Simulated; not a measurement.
Bh I, 107 electrons, occupied as [Rn] 5f13.5 6d5 7s2 7p0.5 (fractional occupations, a model configuration).

All-electron calculation, scalar-relativistic Kohn-Sham, r2SCAN, spin-unpolarised, spherical densities, finite nucleus; meta-GGA in the generalised Kohn-Sham scheme; Fermi nuclear charge, rms radius 5.97 fm (estimated from 0.836 A^(1/3) + 0.57 fm). Program: a radial shooting solver on a logarithmic mesh with Libxc functionals.

Energy parts (eV):
| part | energy |
|---|---|
| total | -1128845.41 |
| kinetic | 1439892.92 |
| electron-nucleus | -2959479.87 |
| Hartree | 407737.48 |
| exchange-correlation | -16995.95 |

Orbitals (lengths in bohr, moments of r in powers of bohr; <r^-3> diverges for s and p1/2):
orbital	occ.	eigenvalue (eV)	<r^2>	<r^4>	<r^-3>
1s	2	-170042.6	0.0001649	8.311e-08	-
2s	2	-33899.86	0.002411	0.00001044	-
2p	6	-26270.94	0.002397	0.00001162	93300
3s	2	-8985.195	0.01558	0.0003685	-
3p	6	-6929.647	0.01807	0.0005120	24110
3d	10	-5552.911	0.01534	0.0004085	2256
4s	2	-2507.048	0.06988	0.006953	-
4p	6	-1839.046	0.08609	0.01072	6860
4d	10	-1312.040	0.09295	0.01310	601.7
4f	14	-804.8545	0.08549	0.01242	140.3
5s	2	-619.9718	0.2773	0.1067	-
5p	6	-402.5060	0.3645	0.1874	1856
5d	10	-214.7848	0.4762	0.3355	141.8
6s	2	-103.1205	1.233	2.160	-
6p	6	-48.0846	1.959	5.708	328.5
5f	13.5	-41.6564	0.7963	1.140	21.92
7s	2	-8.6822	8.854	122.3	-
6d	5	-6.3606	5.157	50.60	11.91
7p	0.5	-1.5183	25.88	1254	19.39

The highest occupied level is 7p at -1.518 eV. The density falls to 0.001 e/bohr^3 at r = 4.80 bohr.

Time and hardware: the calculation behind this needed 0.21 s on one thread (processor not recorded).
